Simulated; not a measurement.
Start from `C[S][Zn][Cl]` and change one atom or group to get `C[S][Zn][OH]`.

PBE0-D4/def2-TZVP geometries, multiplicity 1. Each molecule was computed in one conformer, which needn't be the lowest.

Scalar relativity is left out up to krypton.

```csv
property,`C[S][Zn][Cl]`
size of the dipole moment (ωB97M-V/def2-TZVPP) / D,2.04
LUMO energy (ωB97M-V/def2-TZVPP) / eV,0.52
HOMO energy (ωB97M-V/def2-TZVPP) / eV,-9.26
LUMO energy (PBE/def2-TZVPP) / eV,-2.01
HOMO–LUMO gap (ωB97M-V/def2-TZVPP) / eV,9.78
HOMO–LUMO gap (B3LYP/def2-TZVPP) / eV,5.40
```

Q: What does the change do to each property? (Best estimate.)

A: The calculation gave: 
| property | `C[S][Zn][OH]` | shift |
| --- | --- | --- |
| size of the dipole moment (ωB97M-V/def2-TZVPP) / D | 1.89 | -0.15 |
| LUMO energy (ωB97M-V/def2-TZVPP) / eV | 0.69 | 0.17 |
| HOMO energy (ωB97M-V/def2-TZVPP) / eV | -9.04 | 0.22 |
| LUMO energy (PBE/def2-TZVPP) / eV | -1.73 | 0.28 |
| HOMO–LUMO gap (ωB97M-V/def2-TZVPP) / eV | 9.73 | -0.05 |
| HOMO–LUMO gap (B3LYP/def2-TZVPP) / eV | 5.43 | 0.03 |

With PBE0 the HOMO rises by 0.22 eV and the LUMO rises by 0.27 eV, so the gap widens by about 0.05 eV. PBE moves the HOMO by 0.24 eV and ωB97M-V by 0.22 eV. Dipoles are sizes alone; their direction can turn.

B3LYP here is the variant with VWN-RPA as its local correlation; programs differ in this.

Positive LUMOs are unbound, so they and the gaps depend on the basis.

Wall-clock times of runs on species here (7 to 8 atoms): PBE0-D4/def2-TZVPP single point (2 runs), 1.9 to 2 s each; B97M-V/def2-TZVPP single point, 4.2 s; wB97M-V/def2-TZVPP single point (2 runs), 6 s each; PBE0-D4/def2-TZVP relaxation (2 runs), 20 to 35 s each; PBE0-D4/def2-TZVP vibrational analysis, 54 s. They ran on 4 threads of Intel Xeon 6975P-C or Intel Xeon Platinum 8488C. The hosts were shared, so the times are rough. The program was a development build.
